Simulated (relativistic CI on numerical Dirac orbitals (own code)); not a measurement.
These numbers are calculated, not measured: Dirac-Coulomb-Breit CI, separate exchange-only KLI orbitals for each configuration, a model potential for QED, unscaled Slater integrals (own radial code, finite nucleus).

The strongest absorption lines from the ground level of an ion, among the configurations computed and to levels below about 76.5 eV (vacuum wavelength in Å, gf): 164.13 (0.031), 184.82 (0.13), 230.51 (0.028), 269.58 (0.75).

(1) Which ion is it?
A. Lv¹²⁺
B. Lv¹⁴⁺
C. Fl¹⁰⁺
D. Og¹⁴⁺

## Answers

(1) A. Lv¹²⁺ has 104 electrons and the ground level 6s²6p⁶6d⁴ ³P0; the strongest line goes to 6s²6p⁶6d³7p ³D°1. The pattern of lines fixes the number of electrons, and along that sequence the line energies rise steadily with the charge (about as its square where n changes within one kind of shell, about linearly where n is kept but much faster in heavy ions where fine structure, which grows about as Z⁴, sets the gap, and irregularly where shells cross), which fixes Z. Configurations outside the model, such as inner-shell arrays, can give stronger lines. At this charge energies of transitions that change n are usually good to better than 1 %, and those within a shell (Δn = 0) to a few per cent. Terms inside the open d or f shell come out 10 to 20 % too wide with unscaled integrals. Levels and lines within the n = 5 or 6 shells can be off by up to 10 % or somewhat more, and those that change n by about 2 %, since core polarisation is missing.

LS names give the leading component of a level, which can be under half, so a name can repeat, a term be missing and a line seem to break the LS rules.

Timing: the run behind this needed 4.8 s (wall time) on one thread of Arm Neoverse N1. The host was shared with other jobs.
